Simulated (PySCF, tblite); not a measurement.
Computed geometry: GFN2-xTB, gas phase. One conformer each, none proved a minimum here. Atom numbers follow the mapped SMILES.

Question: Order the C–P distances, shortest first.
A. C3–P4 in `[CH3:1][S:2][CH2:3][P:4]1[CH2:5][CH2:6][C:7](=[O:8])[CH2:9][CH2:10]1` with C1–S2–C3–P4 64°, S2–C3–P4–C5 158°, C3–P4–C5–C6 -93°, P4–C5–C6–C7 49°, C5–C6–C7–O8 110°, C6–C7–C9–C10 20°
B. C2–P4 in `[CH2:1]=[C:2]([CH3:3])[PH:4][CH2:5][CH3:6]` with C1–C2–P4–C5 112°, C2–P4–C5–C6 -51°
C. C3–P4 in `[CH3:1]/[CH:2]=[CH:3]/[P:4]1(=[O:5])[CH2:6][CH2:7][S:8][CH2:9][CH2:10]1` with C2–C3–P4–O5 0°, C3–P4–C6–C7 172°, P4–C6–C7–S8 -70°, C6–C7–S8–C9 67°, C7–S8–C9–C10 -67°
D. P4–C5 in `[CH3:1][CH2:2][CH2:3][P-:4][c:5]1[cH:6][cH:7][cH:8][cH:9][cH:10]1` (charge -1) with C1–C2–C3–P4 180°, C2–C3–P4–C5 -77°, C3–P4–C5–C6 -3°

Answer: D (1.767 Å), C (1.804 Å), B (1.835 Å), A (1.874 Å).

- 1.767 Å: drawn single, ends: phosphorus bonded to 2 C; substituted aromatic carbon
- 1.804 Å: drawn single, alkene CH carbon to phosphoryl phosphorus
- 1.835 Å: drawn single, fully substituted alkene carbon to phosphine phosphorus
- 1.874 Å: drawn single, sp3 carbon bound to sulfur to phosphine phosphorus

Question: Rank these C–C bonds from shortest to longest.
A. C7–C9 in `[CH3:1][S:2][CH2:3][P:4]1[CH2:5][CH2:6][C:7](=[O:8])[CH2:9][CH2:10]1` with C1–S2–C3–P4 64°, S2–C3–P4–C5 158°, C3–P4–C5–C6 -93°, P4–C5–C6–C7 49°, C5–C6–C7–O8 110°, C6–C7–C9–C10 20°
B. C5–C10 in `[CH3:1][CH2:2][CH2:3][P-:4][c:5]1[cH:6][cH:7][cH:8][cH:9][cH:10]1` (charge -1) with C1–C2–C3–P4 180°, C2–C3–P4–C5 -77°, C3–P4–C5–C6 -3°
C. C5–C6 in `[CH2:1]=[C:2]([CH3:3])[PH:4][CH2:5][CH3:6]` with C1–C2–P4–C5 112°, C2–P4–C5–C6 -51°
D. C4–C5 in `[OH:1][c:2]1[cH:3][cH:4][cH:5][cH:6][n:7]1` with H–O1–C2–C3 180°

Answer: D (1.391 Å), B (1.414 Å), A (1.511 Å), C (1.521 Å).

- 1.391 Å: aromatic, both ends aromatic CH carbon, in a 6-membered ring
- 1.414 Å: aromatic, substituted aromatic carbon to aromatic CH carbon, in a 6-membered ring
- 1.511 Å: drawn single, ketone carbonyl carbon to sp3 carbon next to a carbonyl, in a 6-membered ring
- 1.521 Å: drawn single, sp3 carbon bound to phosphorus to methyl carbon

Question: Order these C–C–C angles, narrowest first.
A. C1–C2–C3 in `[CH3:1]/[CH:2]=[CH:3]/[P:4]1(=[O:5])[CH2:6][CH2:7][S:8][CH2:9][CH2:10]1` with C2–C3–P4–O5 0°, C3–P4–C6–C7 172°, P4–C6–C7–S8 -70°, C6–C7–S8–C9 67°, C7–S8–C9–C10 -67°
B. C6–C7–C9 in `[CH3:1][S:2][CH2:3][P:4]1[CH2:5][CH2:6][C:7](=[O:8])[CH2:9][CH2:10]1` with C1–S2–C3–P4 64°, S2–C3–P4–C5 158°, C3–P4–C5–C6 -93°, P4–C5–C6–C7 49°, C5–C6–C7–O8 110°, C6–C7–C9–C10 20°
C. C1–C2–C3 in `[CH2:1]=[C:2]([CH3:3])[PH:4][CH2:5][CH3:6]` with C1–C2–P4–C5 112°, C2–P4–C5–C6 -51°
D. C4–C5–C6 in `[OH:1][c:2]1[cH:3][cH:4][cH:5][cH:6][n:7]1` with H–O1–C2–C3 180°

Answer: B (114.6°), D (118.2°), C (123.0°), A (125.7°).

Timing: 4 of the runs behind this (inputs of 12 to 23 atoms) took 0.95 to 41 s of wall time each, on one thread of Arm Neoverse N1 or Arm Neoverse V1 (where recorded). Some hosts were shared, so the times are rough.
